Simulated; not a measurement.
The numbers below are computed, except where a source is named.
All-electron atom: Cl4+ in [Ne] 3s2 3p1. Code: a radial shooting solver on a logarithmic mesh with Libxc functionals. Model: non-relativistic Kohn-Sham, XLYP, spin-unpolarised, spherical densities, point nucleus.

X-ray form factor f0, the Fourier transform of the density (f0(0) = 13):

| sin(theta)/lambda (1/angstrom) | f0 (electrons) |
|---|---|
| 0.05 | 12.849 |
| 0.1 | 12.422 |
| 0.15 | 11.792 |
| 0.2 | 11.050 |
| 0.25 | 10.285 |
| 0.3 | 9.558 |
| 0.4 | 8.327 |
| 0.5 | 7.373 |
| 0.6 | 6.580 |
| 0.8 | 5.176 |
| 1 | 3.965 |
| 1.25 | 2.844 |
| 1.5 | 2.143 |
| 2 | 1.495 |

Time and hardware: the run behind this took 0.07 s of wall time on one thread (processor not recorded).
